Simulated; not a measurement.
Reaction (atomization): `C[SiH](F)[SiH2]N` → C• + F• + 8 H• + N• + 2 Si•

Gas-phase electronic energies from the program, PBE0-D4/def2-TZVP geometries. CCSD(T)/CBS is the MP2 limit (def2-TZVPP, def2-QZVPP) plus CCSD(T) − MP2 in def2-TZVPP, frozen cores. This one scheme is used for every species, atoms too. DFT in def2-TZVPP. B3LYP here is the variant with VWN-RPA as its local correlation; programs differ in this. Open shells (•) are unrestricted, without spin–orbit coupling. Spin–orbit coupling would lower the free atoms: a little for C, F, Si. Each species was taken in one conformer, which may not be the lowest.

`C[SiH](F)[SiH2]N`:

```xyz
13

C     0.167    1.846    0.657
Si   -1.067    0.455    0.517
F    -2.425    1.038   -0.130
Si   -0.266   -1.297   -0.828
N     1.367   -1.591   -0.341
H     0.433    2.247   -0.324
H     1.079    1.486    1.142
H    -0.236    2.661    1.264
H    -1.419   -0.032    1.879
H    -1.019   -2.558   -0.591
H    -0.456   -0.945   -2.271
H     1.801   -2.467   -0.585
H     2.041   -0.843   -0.388
```

| level | ΔE (kJ/mol) |
| --- | --- |
| B3LYP-D4 | 4556.3 |
| r2SCANh | 4516.2 |

(1) What does CCSD(T)/CBS give? (Estimate.)

(2) What do rigid-rotor, harmonic-oscillator terms from PBE0-D4/def2-TZVP frequencies (298.15 K, 1 bar) make of the CCSD(T)/CBS value? (Estimate.)

Largest T1 diagnostic among the species: 0.012.

## Answers

(1) Computed: +4563.9 kJ/mol. The listed levels differ from it by -7.6, -47.7 kJ/mol.

(2) The calculation gave: ΔZPE = -240.9 kJ/mol, ΔH = +4377.5 kJ/mol, ΔS = 1341 J/(mol·K), ΔG = +3977.7 kJ/mol. Open shells count their whole term as degenerate. Modes under 50 cm⁻¹ make the entropy rough.

From r2SCAN to r2SCAN0 (25 % exact exchange), in def2-TZVPP and without D4, ΔE moves by −54.9 kJ/mol: exact exchange takes away binding that semilocal exchange gives to molecules. Leaving LDA and LC-ωPBE aside and taking each functional with its dispersion term where it has one, the values, not all of them listed here, spread over 121.1 kJ/mol, from BHLYP-D4 to ωB97X-V. LDA lies +561.6 kJ/mol from PBE without D4, its usual overbinding.

For atomizations the MP2-based limit and the directly extrapolated one differ by several kJ/mol either way, and by 10 to 25 for some Ge, Se and Sn compounds, so smaller differences from it don't rank the levels.

Wall times of runs on species here (13 atoms): LC-wPBE/def2-TZVPP single point, 3 s; PBE0-D4/def2-TZVPP single point, 3.8 s; B3LYP-D4/def2-TZVPP single point, 6 s; MP2/def2-QZVPP single point, 28 s; PBE0-D4/def2-TZVP relaxation, 53 s; CCSD(T)/def2-TZVPP single point, 4.4 min. They ran on 4 threads of Arm Neoverse V1 (where recorded). Some hosts were shared with other jobs. The program was a development build.
